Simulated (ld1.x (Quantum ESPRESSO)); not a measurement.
# Logarithmic derivatives: scandium (Sc), ultrasoft

| Property | Result |
| --- | --- |
| Element | scandium (Sc) |
| Generator | ld1.x (Quantum ESPRESSO) 7.5 |
| Type | ultrasoft |
| Functional | LDA (PZ) |
| Relativity | scalar-relativistic |
| Frozen core | [Ne] |
| Valence charge | 11 |
| Reference configuration | 3s2 3p6 3d1 4s2 4p0 |
| Partial waves | 3s (bound): rcut 1.90, rcutus 2.10 bohr; 4s (bound): rcut 1.90, rcutus 2.10 bohr; 3p (bound): rcut 1.95, rcutus 2.35 bohr; 4p (bound, empty): rcut 1.95, rcutus 2.35 bohr; 3d (bound): rcut 1.80, rcutus 2.35 bohr; 3d channel at 0.35 Ry: rcut 1.80, rcutus 2.35 bohr; 4f channel at 0.1 Ry: rc 2.10 bohr |
| Local potential | the f channel |
| Core correction | a·sin(br)/r model core inside 2.15 bohr |
| Augmentation charge | PSQ, inside the norm-conserving radii |

The phase is arctan(r·u′/u) with u = r·R(r), unwrapped; energies in Ry, scanned from -6 to 5 Ry. A pole is an energy at which the radial function vanishes at the test radius. The pseudo phase is shifted by a multiple of π to meet the all-electron one at the reference energy, and phase errors are pseudo minus all-electron; the curves can meet again beyond the range given. Levels narrower than the energy grid can be missing from the lists of poles.

```tsv
channel	radius (bohr)	reference energy (Ry)	poles, all-electron	poles, pseudo	unbroken range about the reference energy with phases within 0.05 rad	phase error 1 Ry above the reference energy (rad)
s	2.55	-0.32	-3.97, 3.00	-3.97, 2.96	the whole range	-0.000
p	2.55	-0.11	-2.35, 3.90	-2.34, -0.80, 2.21	-0.5 to 0.2	-0.704
d	2.55	-0.25	0.15	0.15	the whole range	+0.000
f	2.55	0.10	4.54	4.59	the whole range	+0.000
```

The ghost test of this file was not conclusive. Its overlap operator is not positive definite in a basis up to 400 Ry (lowest eigenvalue p -3.64), so the file is unfit for use: the generalised eigenproblem breaks down once the basis is large enough, and its test numbers describe a broken file.

Phases in the s channel:

```csv
E (Ry),all-electron,pseudo
-6.00,1.390,1.390
-5.74,1.383,1.383
-5.48,1.376,1.376
-5.22,1.368,1.368
-4.96,1.356,1.356
-4.70,1.340,1.340
-4.44,1.308,1.308
-4.18,1.157,1.157
-3.92,-1.638,-1.638
-3.66,-1.742,-1.742
-3.40,-1.773,-1.773
-3.14,-1.795,-1.795
-2.88,-1.814,-1.814
-2.62,-1.833,-1.833
-2.36,-1.854,-1.854
-2.10,-1.879,-1.879
-1.84,-1.908,-1.908
-1.58,-1.945,-1.945
-1.32,-1.993,-1.993
-1.06,-2.058,-2.058
-0.80,-2.152,-2.152
-0.54,-2.296,-2.296
-0.28,-2.534,-2.534
-0.02,-2.931,-2.931
0.24,-3.461,-3.461
0.50,-3.905,-3.906
0.76,-4.179,-4.180
1.02,-4.343,-4.344
1.28,-4.448,-4.449
1.54,-4.521,-4.521
1.80,-4.574,-4.575
2.06,-4.614,-4.616
2.32,-4.648,-4.649
2.58,-4.675,-4.677
2.84,-4.699,-4.702
3.10,-4.721,-4.724
3.36,-4.741,-4.745
3.62,-4.760,-4.764
3.88,-4.778,-4.784
4.14,-4.796,-4.805
4.40,-4.816,-4.827
4.66,-4.836,-4.852
4.92,-4.859,-4.881
```

The run behind this took 1.8 s on one thread (processor not recorded).
